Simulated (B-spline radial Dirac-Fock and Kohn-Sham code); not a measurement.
Neutral nobelium: differential elastic cross section for positrons at 87.7 keV

Method: relativistic (Dirac) partial waves in the static field of the Dirac-Fock atom, without polarisation or absorption potentials. Computed with an atomic code on a B-spline grid.

```csv
θ (°),dσ/dΩ (Å²/sr),Sherman function
0,261,0.000
0.5,138,0.000
1,58.7,0.000
2,15.5,0.000
4,2.16,0.000
8,0.239,0.001
12,0.0618,0.001
16,0.0236,0.002
24,0.00567,0.003
32,0.00201,0.005
45,0.000588,0.008
60,0.000209,0.011
75,9.61e-05,0.013
90,5.27e-05,0.015
105,3.31e-05,0.015
120,2.32e-05,0.014
135,1.78e-05,0.011
150,1.49e-05,0.008
165,1.34e-05,0.004
180,1.29e-05,0.000
```

The total elastic cross section is 0.308 Å², the first transport cross section 0.00170 Å² and the second, weighted with (3/2) sin²θ, 0.00414 Å². The mean deflection is ⟨1 − cos θ⟩ = 0.00552, and 0.053 % of the collisions scatter beyond 90°.
